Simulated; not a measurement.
Reactions of `[F][GaH][Br]`.

Isolated molecules relaxed with PBE0-D4/def2-TZVP; ΔE leaves out vibrations. CBS: MP2 limit from def2 TZ/QZ plus the TZ coupled-cluster correction, frozen cores. This one scheme is used for every species. Functionals use def2-TZVPP. No spin–orbit coupling; open shells (•) take unrestricted orbitals. For Br, Ga outer-core shells are correlated without core-valence functions, which leaves a few kJ/mol of doubt a bond. Scalar relativity is left out up to krypton. Each species was taken in one conformer, which may not be the lowest.

| reaction | CCSD/CBS(def2) (kJ/mol) | CCSD(T)/def2-SVP (kJ/mol) | LDA (SPW92) (kJ/mol) | CCSD(T)/CBS(def2) (kJ/mol) |
| --- | --- | --- | --- | --- |
| `[F][GaH][Br]` + NH₃ → `[NH2][GaH][Br]` + H–F | 33 | 49 | 32 | 32 |
| `[F][GaH][Br]` + `BN` → `B[NH][GaH][F]` + HBr | 88 | 86 | 90 | 87 |
| `[F][GaH][Br]` + H–F → `[F][GaH][F]` + HBr | 45 | 23 | 40 | 46 |
| `[F][GaH][Br]` + `F[C](F)F`• → `[F][Ga][Br]`• + trifluoromethane | -122 | -122 | -135 | -124 |
| `[F][GaH][Br]` + `[F][Zn][Cl]` → `[F][GaH][Cl]` + `[F][Zn][Br]` | -8 | -18 | -6 | -7 |

Largest T1 diagnostic: 0.016, for `[F][Zn][Cl]`.

Wall-clock times of runs on species here (2 to 8 atoms): CCSD(T)/def2-SVP single point (12 runs), 0.15 to 10 s each; PBE0-D4/def2-TZVP vibrational analysis (14 runs), 1.2 s to 2.2 min each. They ran on 2 to 4 threads of various AMD EPYC and Arm Neoverse processors (where recorded). Some hosts were shared, and the program was a development build.
